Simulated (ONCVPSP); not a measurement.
## Fm: variants of one ONCV potential

Base potential:

```json
{"Element": "Fm", "Generator": "ONCVPSP 4.0.1", "Type": "optimised norm-conserving Vanderbilt (ONCV)", "Functional": "PBEsol", "Relativity": "scalar-relativistic", "Frozen core": "[Xe] 4f14 5d10", "Valence charge": "22", "Reference configuration": "5f11 6s2 6p6 6d1 7s2", "Partial waves": "6s+7s: rc 2.35 bohr, ncon 4, nbas 8, qcut 6.8 1/bohr, 2 projectors; 6p: rc 1.95 bohr, ncon 4, nbas 7, qcut 6 1/bohr, 2 projectors, debl 2.8 Ha; 6d: rc 3.35 bohr, ncon 4, nbas 8, qcut 4.2 1/bohr, 3 projectors, debl 3.5 Ha; 5f: rc 1.05 bohr, ncon 4, nbas 7, qcut 11.2 1/bohr, local", "Local potential": "the f channel", "Core correction": "Teter function, parameters optimised by the program"}
```

Cutoffs, loose and tight: the cutoffs (Ha) at which the residual kinetic energy of the hardest occupied pseudo-wave falls to 1 and 0.1 mHa per electron. They do not see the model core or the augmentation charge, which bear on the density cutoff. Test errors are all-electron minus pseudo excitation energies from the reference, over the configurations 5f12 6s2 6p6 6d0 7s2; 5f12 6s2 6p6 6d0 7s1; 5f12 6s2 6p6 6d0 7s0; 5f10 6s2 6p6 6d0 7s0. A dash means not determined; rows that change the core or the reference have their own tests. The largest error is taken over the tests solved by every variant that gives reliable tests at all: 5f12 6s2 6p6 6d0 7s0; 5f12 6s2 6p6 6d0 7s1; 5f12 6s2 6p6 6d0 7s2.

A true bound ghost makes a file unfit for plane-wave use even where its test errors are small: the radial tests pick states by their node count and pass the ghost by.

```
     change    outcome  cutoff, loose  cutoff, tight  bound ghosts  GHOST(+) flags above zero  largest test error (meV)
       base  generated         155 Ha         187 Ha          s, p                          d                      -101
p: qcut 3.7  generated         155 Ha         187 Ha          s, p                          d                       -87
p: qcut 4.3  generated         155 Ha         187 Ha          s, p                          d                       -88
p: qcut 5.3  generated         155 Ha         187 Ha          s, p                          d                       -96
p: qcut 6.1  generated         155 Ha         187 Ha          s, p                          d                      -102
p: qcut 6.8  generated         155 Ha         187 Ha          s, p                          d                      -107
p: qcut 7.4  generated         155 Ha         187 Ha          s, p                          d                      -109
p: qcut 8.2  generated         155 Ha         187 Ha          s, p                          d                      -113
```

Q: What comes out with this change to the base: p: qcut 9?

A: outcome: failed: ERROR pspot: first pseudo wave function has node, program will stop. Cause: the optimised pseudo-wave of the first projector has a node, so the radial equation cannot be inverted for a potential.

Reading the sweep of the qcut of the p channel (base included, trends over the rows without a ghost): Bound ghosts are found at 3.7, 4.3, 5.3, 6, 6.1, 6.8, 7.4, 8.2 1/bohr. Every judged row has one, so this setting neither creates nor removes them. The generation fails at 9 1/bohr.

Timing: 9 timed runs behind this (1 unconverged or failed) lasted 0.6 to 13 s of wall time each (median 12 s), on one thread (processor not recorded).
